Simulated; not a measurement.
`BB1CO1` + `N#CO` → `BOC#N` + `B1CO1` at 298.15 K and 1 bar (cleavage of the B–B bond).

Isolated molecules relaxed with PBE0-D4/def2-TZVP; ΔE leaves out vibrations. CBS: MP2 limit from def2 TZ/QZ plus the TZ coupled-cluster correction, frozen cores. This one scheme is used for every species. Each species was taken in one conformer, which may not be the lowest.

```tsv
species	CCSD(T)/CBS energy (Eh)	H − E (kJ/mol)	S (J/(mol·K))
`BB1CO1`	-165.17216	157.1	284.8
`N#CO`	-168.48100	68.5	241.1
`BOC#N`	-193.90056	103.7	273.5
`B1CO1`	-139.80191	122.0	247.7
```

H − E and S are ideal-gas, rigid-rotor, harmonic terms from PBE0-D4/def2-TZVP, for one conformer and one mirror image of each species. 1 Eh = 2625.50 kJ/mol, R = 8.31446 J/(mol·K).

Question: By hand: ΔE, ΔH, ΔS and ΔG.

Answer: ΔE = (-193.90056) + (-139.80191) − (-165.17216) − (-168.48100) = -0.04931 Eh = -129.5 kJ/mol. Δ(H − E) = 103.7 + 122.0 − 157.1 − 68.5 = 0.1, so ΔH = -129.4 kJ/mol. ΔS = 273.5 + 247.7 − 284.8 − 241.1 = -4.7 J/(mol·K). ΔG = -129.4 − 298.15 × (-4.7)/1000 = -128.0 kJ/mol.

Question: By hand: the equilibrium constant, and the temperature at which ΔG would vanish if ΔH and ΔS stayed fixed.

Answer: log₁₀ K = −ΔG/(RT ln 10) = 22.4. ΔG = 0 at ΔH/ΔS = 27532 K, far beyond where these terms or the molecules hold.

The number of gas molecules stays the same, so ΔS is small and ΔH decides. A doubt of 5 kJ/mol in ΔE shifts log₁₀ K by 0.9 here. Other conformers and mirror images would add mixing entropy, several J/(mol·K) or more a flexible species. These are equilibria of isolated gas molecules and say nothing of rates. Largest T1 diagnostic: 0.016 (customary marks: 0.02 for closed shells, 0.045 for open ones).

Wall times of runs on species here (4 to 8 atoms): PBE0-D4/def2-TZVP relaxation (4 runs), 10 to 21 s each; PBE0-D4/def2-TZVP vibrational analysis (4 runs), 22 to 75 s each. They ran on 2 threads of AMD EPYC 7R13 or Arm Neoverse V1. The hosts were shared, and the program was a development build.
